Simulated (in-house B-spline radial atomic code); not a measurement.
A radial electron density 4πr²n(r) was computed for an atom or ion in its tabulated ground configuration with a B-spline radial code for spherical atoms; method: Dirac-Kohn-Sham PW91, spherical fractional occupations. Columns: r (bohr), 4πr²n(r) (electrons per bohr), bar.

```
0.000358    3.547 #
0.000444     4.93 #
0.000551    6.818 ##
0.000684    9.375 ###
0.000849     12.8 ###
 0.00105    17.25 #####
 0.00131    23.32 ######
 0.00162    30.81 ########
 0.00201    40.34 ###########
  0.0025    52.09 ##############
  0.0031    65.69 ##################
 0.00384    80.73 ######################
 0.00477    96.52 ##########################
 0.00591      111 ##############################
 0.00734    122.5 #################################
 0.00911    128.4 ###################################
  0.0113    127.9 ###################################
   0.014    122.1 #################################
  0.0174    115.3 ###############################
  0.0216    114.4 ###############################
  0.0268    124.5 ##################################
  0.0332    143.6 #######################################
  0.0412    160.6 ############################################
  0.0511    161.5 ############################################
  0.0635    145.2 ########################################
  0.0787      131 ####################################
  0.0977    138.2 ######################################
   0.121    154.7 ##########################################
    0.15    146.6 ########################################
   0.187    110.6 ##############################
   0.232    91.52 #########################
   0.287      103 ############################
   0.357    104.8 #############################
   0.442    75.78 #####################
   0.549    44.65 ############
   0.681    32.68 #########
   0.845    28.15 ########
    1.05    20.03 #####
     1.3    11.22 ###
    1.61    5.224 #
       2     1.95 #
    2.48    0.522 
    3.08  0.08351 
    3.83 0.006224 
    4.75 0.0001785 
    5.89 2.167e-06
```

(1) Which atom or ion is it?
A. At6+
B. Rn7+
C. Fr6+
D. Rn6+

Results:

(1) D. The area under the curve, ∫4πr²n dr = ∫r·4πr²n d(ln r) on this logarithmic grid, is 80 electrons, which only this option has. The configuration is [Xe] 4f14 5d10 6s2.

The run behind this took 3.5 s (wall time) on one thread (processor not recorded).
